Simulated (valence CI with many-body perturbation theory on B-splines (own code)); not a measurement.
Cf XCIII: E2, E3, M1, M2 decay

Level of theory: relativistic CI+MBPT: four valence electrons over a frozen Dirac-Fock core [He], a basis of 11 s, 11 p, 10 d, 8 f, 5 g, 2 h functions for each j, with the one-electron correlation potential Σ1, the two-electron term Σ2, the three-electron term Σ3, Breit, model QED; selected CI, second order for the rest, scaled by the run's own slope (own B-spline code, finite nucleus).

No measured spectrum was set against this ion. As an estimate, large intervals hold to a few tenths of a per cent, small ones and those within an open d or f shell to about a per cent. Among the levels kept, up to 990 cm⁻¹ of a level comes from second order outside the variational space, and about a tenth of that is noise between levels of different J, which matters for small intervals.

Lines 51 to 100 of 101 in falling wavelength, among levels below 2249.0 Ry, chosen from the decays that carry over 1 % of a level's rate. Wavelengths and rates use the calculated energies. Electric multipoles are in the length gauge, E1 and E2 with the static RPA response of the core. Weak lines are less certain than strong ones. Lines between different terms over intervals too small for the method are left out, as are lines whose strength nearly cancels. The highest levels of a list are the least certain.

Levels are named by their leading jj configuration (3d3/2^4 stands for four electrons in 3d with j = 3/2), which in mixed levels can hold well under half, so a name can repeat and another be missing. Letters in brackets count levels of one name in rising energy.

```tsv
λ vac (Å)	Upper	Lower	Type	A (s⁻¹)	Branch %
0.5446	(2s^2 2p3/2 3p3/2) J=3	(2s^2 2p1/2 2p3/2) J=2	E2	4.31e+12	7.0
0.5446	(2s^2 2p3/2 3p3/2) J=3	(2s^2 2p1/2 2p3/2) J=2	M1	6.48e+11	1.1
0.5446	(2s^2 2p3/2 3p3/2) J=1	(2s^2 2p1/2 2p3/2) J=2	E2	9.27e+12	14.7
0.5444	(2s^2 2p3/2 3d5/2) J=4	(2s 2p1/2^2 2p3/2) J=2	E2	1.28e+12	23.8
0.5443	(2s^2 2p3/2 3p3/2) J=3	(2s^2 2p1/2 2p3/2) J=1	E2	6.46e+12	10.5
0.5442	(2s^2 2p3/2 3p3/2) J=1	(2s^2 2p1/2 2p3/2) J=1	E2	1.09e+12	1.7
0.5435	(2s^2 2p3/2 3p3/2) J=2	(2s^2 2p1/2 2p3/2) J=2	E2	7.29e+12	11.7
0.5432	(2s^2 2p3/2 3p3/2) J=2	(2s^2 2p1/2 2p3/2) J=1	E2	3.20e+12	5.1
0.5425	(2s^2 2p3/2 3p3/2) J=0	(2s^2 2p1/2 2p3/2) J=2	E2	1.10e+13	14.2
0.5359	(2s 2p1/2 2p3/2 3p3/2) J=4	(2s^2 2p1/2 2p3/2) J=2	M2	4.64e+11	1.1
0.5358	(2s 2p1/2 2p3/2 3d5/2) J=5	(2s 2p1/2^2 2p3/2) J=2	E3	1.84e+11	11.6
0.5337	(2s 2p1/2 2p3/2 3d3/2) J=2 [a]	(2s^2 2p1/2 2p3/2) J=1	E2	2.18e+13	1.2
0.5337	(2p1/2^2 2p3/2 3d3/2) J=2	(2s 2p1/2^2 2p3/2) J=1	E2	2.60e+13	3.1
0.5335	(2p1/2^2 2p3/2 3d3/2) J=3	(2s 2p1/2^2 2p3/2) J=1	E2	3.40e+13	8.8
0.5335	(2s 2p1/2 2p3/2 3d3/2) J=3 [a]	(2s^2 2p1/2 2p3/2) J=1	E2	3.63e+13	2.2
0.5332	(2s 2p1/2^2 4p3/2) J=2	(2s 2p1/2^2 2p3/2) J=2	E2	3.08e+12	1.8
0.5332	(2s^2 2p3/2 3d5/2) J=4	(2s^2 2p1/2 2p3/2) J=2	M2	4.14e+11	7.8
0.5332	(2s^2 2p3/2 3d5/2) J=4	(2s^2 2p1/2 2p3/2) J=2	E3	7.61e+10	1.4
0.5331	(2s 2p1/2^2 3d3/2) J=2	(2s^2 2p1/2^2) J=0	E2	5.36e+13	5.8
0.5330	(2s 2p1/2 2p3/2 3d3/2) J=4	(2s^2 2p1/2 2p3/2) J=2	E2	5.07e+13	18.7
0.5328	(2s^2 2p3/2 3d5/2) J=4	(2s^2 2p1/2 2p3/2) J=1	E3	1.35e+11	2.5
0.5328	(2s^2 2p1/2 4p3/2) J=1	(2s^2 2p1/2 2p3/2) J=2	E2	2.07e+12	1.1
0.5328	(2s^2 2p1/2 4p3/2) J=2	(2s^2 2p1/2 2p3/2) J=2	E2	2.83e+12	1.5
0.5325	(2s^2 2p1/2 4p3/2) J=1	(2s^2 2p1/2 2p3/2) J=1	E2	2.09e+12	1.1
0.5306	(2p1/2^2 2p3/2 3d3/2) J=2	(2s 2p1/2^2 2p3/2) J=2	E2	5.09e+13	6.0
0.5306	(2s 2p1/2 2p3/2 3d3/2) J=3 [c]	(2s^2 2p1/2 2p3/2) J=2	E2	2.55e+13	5.0
0.5305	(2p1/2^2 2p3/2 3d3/2) J=3	(2s 2p1/2^2 2p3/2) J=2	E2	3.73e+13	9.6
0.5305	(2s 2p1/2 2p3/2 3d3/2) J=2 [c]	(2s^2 2p1/2 2p3/2) J=2	E2	1.39e+13	1.4
0.5302	(2p1/2^2 2p3/2 3d3/2) J=1	(2s 2p1/2^2 2p3/2) J=2	E2	6.60e+13	3.9
0.5302	(2s 2p1/2 2p3/2 3d3/2) J=3 [c]	(2s^2 2p1/2 2p3/2) J=1	E2	8.91e+12	1.7
0.5301	(2s 2p1/2 2p3/2 3d3/2) J=2 [c]	(2s^2 2p1/2 2p3/2) J=1	E2	2.55e+13	2.5
0.5300	(2p1/2^2 2p3/2 3d3/2) J=0	(2s 2p1/2^2 2p3/2) J=2	E2	7.29e+13	23.0
0.5298	(2s 2p1/2 2p3/2 3d3/2) J=1 [c]	(2s^2 2p1/2 2p3/2) J=1	E2	4.31e+13	2.0
0.5296	(2s 2p1/2^2 4f7/2) J=3	(2s 2p1/2^2 2p3/2) J=1	E2	2.86e+13	2.7
0.5267	(2s 2p1/2^2 4f7/2) J=4	(2s 2p1/2^2 2p3/2) J=2	E2	4.65e+13	4.7
0.5262	(2s^2 2p1/2 4f7/2) J=4	(2s^2 2p1/2 2p3/2) J=2	E2	4.81e+13	5.0
0.5259	(2s^2 2p1/2 4f7/2) J=3	(2s^2 2p1/2 2p3/2) J=1	E2	3.63e+13	3.5
0.5249	(2p1/2^2 2p3/2 3d5/2) J=2	(2s 2p1/2^2 2p3/2) J=1	E2	4.89e+13	1.3
0.5248	(2s 2p1/2 2p3/2 3d5/2) J=2 [a]	(2s^2 2p1/2 2p3/2) J=1	E2	5.16e+13	1.2
0.5242	(2s 2p1/2^2 3d5/2) J=2	(2s^2 2p1/2^2) J=0	E2	9.35e+13	1.9
0.5241	(2s 2p1/2 2p3/2 3d5/2) J=1 [a]	(2s^2 2p1/2 2p3/2) J=1	E2	8.07e+13	1.7
0.5240	(2s 2p1/2 2p3/2 3d5/2) J=2 [b]	(2s^2 2p1/2 2p3/2) J=2	E2	8.09e+13	1.9
0.5240	(2p1/2^2 2p3/2 3d5/2) J=1	(2s 2p1/2^2 2p3/2) J=1	E2	6.67e+13	1.2
0.5236	(2s 2p1/2 2p3/2 3d5/2) J=1 [b]	(2s^2 2p1/2 2p3/2) J=2	E2	8.32e+13	1.7
0.5233	(2s 2p1/2 2p3/2 3d5/2) J=0	(2s^2 2p1/2 2p3/2) J=2	E2	9.33e+13	1.8
0.5223	(2p1/2^2 2p3/2 3d5/2) J=4	(2s 2p1/2^2 2p3/2) J=2	E2	6.44e+13	19.2
0.5219	(2s 2p1/2 2p3/2 3d5/2) J=4 [c]	(2s^2 2p1/2 2p3/2) J=2	E2	4.01e+13	1.9
0.5214	(2s 2p1/2 2p3/2 3d5/2) J=3 [c]	(2s^2 2p1/2 2p3/2) J=1	E2	3.36e+13	2.6
0.4310	(2s^2 2p1/2 4p3/2) J=2	(2s^2 2p1/2^2) J=0	E2	3.75e+12	2.0
0.4276	(2s^2 2p1/2 4f5/2) J=2	(2s^2 2p1/2^2) J=0	E2	3.03e+13	1.7
```

The run behind this took 94 s (wall time) on one thread of Arm Neoverse V1. The host was shared with other jobs, which can slow a run.
